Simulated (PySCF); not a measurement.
Match the calculated data to a structure.

All candidates are C5H8FN.

* Rotational structure: rotational constants A, B, C: 4.007, 1.854, 1.762 GHz [GFN2-xTB]
* Dipole: 2.43 D [PBE0/def2-SVPD]
* Polarisability: 63.7 au [PBE0/def2-SVPD]
* Triplet: lowest triplet excitation (Tamm–Dancoff): 6.46 eV [TDA PBE0/def2-SVPD]
* UV, strongest line: among the 8 lowest singlet transitions: S4 at 8.71 eV (142 nm, f = 0.067) [TDDFT PBE0/def2-SVPD]
* UV, first state: lowest singlet excitation: 7.83 eV (158 nm, f = 0.001) [TDDFT PBE0/def2-SVPD]

The electronic properties come from PySCF, for the isolated species, density fitting. Levels stand in brackets. Geometry: GFN2-xTB, one conformer, isolated molecule.

**Question.** Which candidate is it?
A. `C=C[C@@H](F)/C=N\C`
B. `CC(C)(C#N)CF`
C. `C=NC(=C)CCF`

**Answer.** B. It is `CC(C)(C#N)CF`. Numbering: `[CH3:1][C:2]([CH3:3])([C:4]#[N:5])[CH2:6][F:7]`. Its formula, C5H8FN, gives 2 degrees of unsaturation: 0 rings and 2 π bonds in the structure found. The optimised geometry has point group Cs and is an asymmetric top.

The others, at the same levels:
- `C=NC(=C)CCF` fails: its computed lowest singlet excitation is 4.32 eV (287 nm, f = 0.038) (against 7.83 eV), lowest triplet excitation (Tamm–Dancoff) is 3.30 eV (against 6.46 eV) and static isotropic polarisability is 71.1 au (against 63.7 au).
- `C=C[C@@H](F)/C=N\C` fails: its computed lowest singlet excitation is 4.75 eV (261 nm, f = 0.005) (against 7.83 eV), lowest triplet excitation (Tamm–Dancoff) is 3.94 eV (against 6.46 eV) and strongest line among the 8 lowest singlet transitions is S4 at 6.66 eV (186 nm, f = 0.158) (against S4 at 8.71 eV).

Each candidate is one conformer, not necessarily the lowest. The conformers computed, where there is a choice (atom-mapped SMILES and torsion angles):
- `[CH3:1][C:2]([CH3:3])([C:4]#[N:5])[CH2:6][F:7]`: C1–C2–C6–F7 61°
- `[CH2:1]=[N:2][C:3](=[CH2:4])[CH2:5][CH2:6][F:7]`: C1–N2–C3–C4 -51°, N2–C3–C5–C6 63°, C3–C5–C6–F7 -178°
- `[CH2:1]=[CH:2][C@@H:3]([F:4])/[CH:5]=[N:6]\[CH3:7]`: C1–C2–C3–F4 -14°, C2–C3–C5–N6 78°

Cost: 3 timed runs behind this (TDDFT PBE0/def2-SVPD; inputs of 15 atoms) took 34 to 89 s of wall time each, on one thread of Arm Neoverse N1 (where recorded). Some hosts were shared with other jobs, which can slow a run.
